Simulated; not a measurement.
A set of 12 reactions (substitution), with CCSD(T)/CBS values in kJ/mol:

```tsv
reaction	ΔE
`CB[CH2][SbH2]` + H₂S → `S[CH2][SbH2]` + `BC`	103.7
`C[O][Ge][Cl]` + `C=C(C)O` → `C=C(C)OC` + `[OH][Ge][Cl]`	-13.4
`C[N](C)[GaH2]` + `[OH][SnH2][SH]` → `C[O][SnH2][SH]` + `C[NH][GaH2]`	38.2
`CCCCCCC` + `CCCCCS` → `CCCCCSCCCCC` + `CC`	0.9
`CC(C)[TeH]` + `N[SiH](O)Br` → `CO[SiH](N)Br` + `CC[TeH]`	64.0
`CC1CCN1` + `N[CH2][SnH3]` → `CN[CH2][SnH3]` + `C1CNC1`	38.3
`[CH3][AlH][CH2]F` + `CB(N)O` → `CNB(C)O` + `F[CH2][AlH2]`	86.1
`CC(C)[TeH]` + `O[SiH3]` → `CC(C)O[SiH3]` + H₂Te	41.0
`C#[C][GaH][Cl]` + CH₃OH → `C#COC` + `[Cl][GaH2]`	127.1
`C/N=C(\C)[SiH3]` + HCl → `C/N=C(/C)Cl` + SiH₄	2.9
`Oc1cccnc1` + H–F → `Fc1cccnc1` + H₂O	15.4
`CN(C)[SiH](C)C` + `FCS` → `CSCF` + `C[SiH2]N(C)C`	45.9
```

Computed with an electronic-structure code on PBE0-D4/def2-TZVP structures; ΔE is electronic, products minus reactants. CCSD(T)/CBS is the MP2 limit (def2-TZVPP, def2-QZVPP) plus CCSD(T) − MP2 in def2-TZVPP, frozen cores. This one scheme is used for every species. Double bonds are as drawn, so ΔE can hold a change between cis and trans. DFT in def2-TZVPP. B3LYP here is the variant with VWN-RPA as its local correlation; programs differ in this. def2 core potentials past Kr. For Br, Ga, Ge, Sb, Sn, Te outer-core shells are correlated without core-valence functions, which leaves a few kJ/mol of doubt a bond. Scalar relativity is left out up to krypton. Each species was taken in one conformer, which may not be the lowest.

Problem. Give the mean, mean absolute and largest difference (level minus CCSD(T)/CBS, kJ/mol) for: PBE-D4, r2SCAN-D4, PBE0-D4, B3LYP-D4, ωB97M-V, B2PLYP, r2SCAN, PBE0, HF/def2-TZVPP, MP2/def2-TZVPP, SCS-MP2/def2-TZVPP, CCSD/def2-TZVPP, CCSD(T)/def2-TZVPP, HF/CBS(def2). (An estimate is asked.)

Solution. Computed: 
| level | mean | mean absolute | largest |
| --- | --- | --- | --- |
| PBE-D4 | -5.3 | 6.4 | -28.8 |
| r2SCAN-D4 | -4.3 | 5.7 | -20.7 |
| PBE0-D4 | -4.1 | 4.7 | -23.2 |
| B3LYP-D4 | -6.2 | 6.7 | -22.1 |
| ωB97M-V | -4.0 | 4.4 | -16.3 |
| B2PLYP | -4.3 | 5.4 | -12.7 |
| r2SCAN | -4.3 | 5.8 | -20.8 |
| PBE0 | -4.6 | 6.0 | -23.9 |
| HF/def2-TZVPP | -9.3 | 12.6 | -27.7 |
| MP2/def2-TZVPP | 2.0 | 3.6 | 6.6 |
| SCS-MP2/def2-TZVPP | -1.3 | 2.2 | -5.0 |
| CCSD/def2-TZVPP | -1.5 | 2.9 | -10.8 |
| CCSD(T)/def2-TZVPP | -1.0 | 2.0 | -7.5 |
| HF/CBS(def2) | -9.4 | 12.7 | -27.5 |

The largest T1 diagnostic in the set is 0.015, for `C[N](C)[GaH2]` (customary mark 0.02).

CCSD(T)/CBS is a level of theory with its own doubt, and the functionals carry their triple-zeta basis error, so these figures describe this set and don't rank the functionals.

Wall times of runs on species here (2 to 33 atoms): PBE-D4/def2-TZVPP single point (47 runs), 0.2 to 8 s each on 2 to 11 threads, plus one NVIDIA H100 GPU for 5 of the runs; B3LYP-D4/def2-TZVPP single point (47 runs), 0.25 to 11 s each on 2 to 11 threads, plus one NVIDIA H100 GPU for 5 of the runs; MP2/def2-QZVPP single point (32 runs), 4.1 to 43 s each on 2 to 11 threads, plus one NVIDIA H100 GPU for 7 of the runs; PBE0-D4/def2-TZVP vibrational analysis (35 runs), 0.8 s to 4.6 min each on 2 to 4 threads, plus one NVIDIA H100 GPU for one of the runs. They ran on various AMD EPYC, Arm Neoverse and Intel Xeon processors (where recorded). Some hosts and some GPUs were shared with other jobs. The program was a development build.
